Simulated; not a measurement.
All-electron atom: Pd VII in [Kr] 4d4.

Method: Dirac Kohn-Sham, B86b exchange with PBE correlation, spin-unpolarised, spherical densities, finite nucleus; open shells fill j = l - 1/2 first; Fermi nuclear charge, rms radius 4.5318 fm; computed with a radial shooting solver on a logarithmic mesh with Libxc functionals.

Energy parts (eV):
| part | energy |
|---|---|
| total | -137088.497 |
| kinetic | 143210.126 |
| electron-nucleus | -328314.257 |
| Hartree | 51864.566 |
| exchange-correlation | -3848.932 |

Orbitals (lengths in bohr, moments of r in powers of bohr):
| orbital | occ. | eigenvalue (eV) | <r^4> | <1/r> |
|---|---|---|---|---|
| 1s1/2 | 2 | -24255.34 | 4.882e-06 | 48.24 |
| 2s1/2 | 2 | -3627.386 | 0.0008731 | 11.09 |
| 2p1/2 | 2 | -3371.916 | 0.0005709 | 11.07 |
| 2p3/2 | 4 | -3212.493 | 0.0006540 | 10.43 |
| 3s1/2 | 2 | -735.9246 | 0.04144 | 3.866 |
| 3p1/2 | 2 | -635.1434 | 0.04133 | 3.771 |
| 3p3/2 | 4 | -607.2954 | 0.04609 | 3.616 |
| 3d3/2 | 4 | -429.0487 | 0.04253 | 3.449 |
| 3d5/2 | 6 | -423.4873 | 0.04403 | 3.409 |
| 4s1/2 | 2 | -180.4300 | 1.324 | 1.507 |
| 4p1/2 | 2 | -148.1372 | 1.729 | 1.403 |
| 4p3/2 | 4 | -143.1862 | 1.906 | 1.359 |
| 4d3/2 | 4 | -92.1011 | 3.879 | 1.134 |
| 4d5/2 | 0 | -91.3714 | 3.989 | 1.124 |
| 5s1/2 | 0 | -66.6798 | 28.32 | 0.6619 |
| 5p1/2 | 0 | -56.9254 | 40.43 | 0.6052 |
| 5p3/2 | 0 | -55.8207 | 43.41 | 0.5924 |
| 4f5/2 | 0 | -43.3880 | 25.38 | 0.6820 |
| 4f7/2 | 0 | -43.3565 | 25.49 | 0.6808 |
| 5d3/2 | 0 | -40.8836 | 94.28 | 0.4955 |
| 5d5/2 | 0 | -40.7085 | 95.92 | 0.4932 |

The highest occupied level is 4d3/2 at -92.101 eV. The electron density at the nucleus is 1.329e+05 e/bohr^3. Summed over all electrons, <r^2> = 17.75 bohr^2, which gives a Langevin (diamagnetic) susceptibility term of -14.1 x 10^-6 cm^3/mol.

Timing: the calculation behind this took 0.16 s on one thread of Arm Neoverse N1. The host was shared with other jobs, which can slow a run.
